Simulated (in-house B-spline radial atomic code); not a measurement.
Spin-orbit splittings of orbital energies (j = l + 1/2 less j = l - 1/2) and ratios of mean radii (lower j over upper j) along the 96-electron series, configuration [Rn] 5f10. Computed with an all-electron radial atomic-structure program (B-spline basis): Dirac-Hartree-Fock, average of the configuration, finite nuclei.

For ions that NIST doesn't list, the configuration is carried over from the isoelectronic series.

```csv
ion,Z,splitting of 5f (eV),radius ratio of 5f,splitting of 4f (eV),radius ratio of 4f,splitting of 6p (eV),radius ratio of 6p
Hs12+,108,5.2065,0.98153,29.195,0.98059,43.443,0.86774
Mt13+,109,?,?,?,?,?,?
Ds14+,110,6.1765,0.98176,32.398,0.97994,52.347,0.86572
Rg15+,111,?,?,?,?,?,?
Cn16+,112,7.2474,0.98183,35.856,0.97926,62.553,0.86286
Fl18+,114,8.4249,0.98179,39.582,0.97857,74.217,0.85929
Mc19+,115,?,?,?,?,?,?
Lv20+,116,9.7152,0.98167,43.588,0.97787,87.534,0.85506
Ts21+,117,10.404,0.98158,45.699,0.97751,94.88,0.85271
Og22+,118,11.124,0.98148,47.886,0.97714,102.72,0.85021
```

Problem. Fill in the row of Mt13+.

Solution. splitting of 5f (eV): 5.6793; radius ratio of 5f: 0.98167; splitting of 4f (eV): 30.765; radius ratio of 4f: 0.98027; splitting of 6p (eV): 47.742; radius ratio of 6p: 0.86684.

Problem. Fill in the row of Rg15+.

Solution. splitting of 5f (eV): 6.699; radius ratio of 5f: 0.98181; splitting of 4f (eV): 34.095; radius ratio of 4f: 0.9796; splitting of 6p (eV): 57.279; radius ratio of 6p: 0.86439.

Problem. Fill in the row of Mc19+.

Solution. splitting of 5f (eV): 9.0556; radius ratio of 5f: 0.98174; splitting of 4f (eV): 41.549; radius ratio of 4f: 0.97822; splitting of 6p (eV): 80.658; radius ratio of 6p: 0.85725.

Problem. With what power of Z does the column «splitting of 4f (eV)» change over this range?

Solution. A fit of the logarithm of its size against log Z from Z = 108 to 118 has slope 5.59. An unscreened hydrogenic electron would give 4 at low Z; screening makes the apparent power larger near the neutral end, and relativity raises it again at high Z.

Time and hardware: 10 timed runs behind this needed 1 to 2.6 s of wall time each (median 1.6 s), on one thread (processor not recorded).
